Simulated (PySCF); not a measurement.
C9H8 (charge +1 and doublet state).
Geometry (GFN2-xTB, Å), atoms numbered from 1 in this order:
```xyz
17
C9H8 angstrom
C      1.0316    2.5297    0.7527
C      0.6101    1.4360    0.4620
C      0.1472    0.1545    0.1209
C      1.0960   -0.8329   -0.1458
C      2.4545   -0.6136   -0.0891
C      3.6580   -0.4551   -0.0483
C     -1.2729   -0.1089    0.0546
C     -2.1507    0.8948    0.3235
C     -1.7581   -1.4699   -0.3074
H      1.3903    3.4865    1.0074
H      0.7817   -1.8336   -0.4154
H      4.7030   -0.3196   -0.0142
H     -3.2145    0.7283    0.2806
H     -1.8211    1.8865    0.5879
H     -2.8437   -1.4945   -0.3118
H     -1.4103   -1.7611   -1.2988
H     -1.4081   -2.2151    0.4070
```

The hyperfine couplings belong to this conformer and change with its torsions.

As a line formula: `C#C/C(=C\[C]=[CH+])C(=C)C` [radical] (charge +1).

Method: UKS B3LYP, pcH-1 on C H, non-relativistic, mean-field spin-orbit, GIAO in PySCF 2.14.0. Isolated species at its GFN2-xTB geometry (one conformer only). The geometry wasn't refined by DFT: couplings that depend on bond lengths, twists or pyramidal angles can differ widely from those at the functional's own minimum, by a factor of two or more for some ions and for spin on atoms past the first row. Stability of the SCF solution: not tested.

Principal values of hyperfine tensors in MHz (contact and dipolar terms together), for some of the nuclei:

```csv
atom,isotope,A1,A2,A3
C5,13C,-39.30,-34.05,-24.62
H12,1H,-43.78,-32.73,-13.80
C6,13C,-3.59,2.29,85.67
H11,1H,-34.47,-25.26,-10.13
C8,13C,-2.32,-2.08,72.84
C4,13C,-4.77,-4.01,71.25
H13,1H,-32.61,-22.13,-7.28
C7,13C,-13.80,-13.72,-10.49
```

Task: Give the isotropic coupling of each nucleus in MHz and in mT (g = 2.0031), and the anisotropic part.

Result: a_iso is a third of the trace, T = A − a_iso, and a(mT) = a(MHz)/(g × 13.996).

| atom | a_iso (MHz) | a_iso (mT) | T1 | T2 | T3 |
| --- | --- | --- | --- | --- | --- |
| C5 | -32.66 | -1.165 | -6.64 | -1.39 | 8.04 |
| H12 | -30.11 | -1.074 | -13.68 | -2.63 | 16.30 |
| C6 | 28.12 | 1.003 | -31.71 | -25.83 | 57.55 |
| H11 | -23.29 | -0.831 | -11.19 | -1.97 | 13.16 |
| C8 | 22.82 | 0.814 | -25.13 | -24.90 | 50.03 |
| C4 | 20.83 | 0.743 | -25.59 | -24.83 | 50.43 |
| H13 | -20.67 | -0.737 | -11.94 | -1.45 | 13.39 |
| C7 | -12.67 | -0.452 | -1.13 | -1.05 | 2.18 |

Task: What spin density at the nucleus of C6 lies behind its contact coupling (g_N = 1.40482)?

Result: a_FC = (2μ0/3) gₑ μB g_N μN ρ(0)/(2S·h) = 800.24 MHz × g_N × ρ(0)/(2S), with ρ in bohr⁻³. With a_FC = 28.12 MHz and 2S = 1, ρ(0) = 0.02502 bohr⁻³.

Task: H14 (1H, g_N = 5.58569) isn't in the table. Its spin density at the nucleus is -0.004542 bohr⁻³. What is its contact coupling?

Result: By the same relation, a_FC = -20.3 MHz. Its full tensor has the principal values -31.00, -22.00, -7.90 MHz.

Task: Name the largest traceless tensor T of the table and describe it.

Result: C6: -31.7, -25.8, 57.5 MHz, rhombic: the two smaller values differ by 10 % of the largest.

Task: In a single crystal, with the field along each principal axis of the tensor of C6 in turn, what first-order splitting does this nucleus give (isotropic g, quadrupole terms neglected)?

Result: 2 lines (I = 1/2), spaced by |A_i|/(g × 13.996): 0.13, 0.08, 3.06 mT along the axes of A1, A2 and A3.

The SMILES draws the unpaired electron on C5; the largest computed Mulliken spin population is on C6 (0.37 against -0.09).

Run time: the PySCF run behind this (17 atoms in its input) needed 3.8 min (wall time) on one thread of Intel Xeon at 2.5 GHz, with a peak memory of 1.1 GiB. The host was shared with other jobs, which can slow a run.
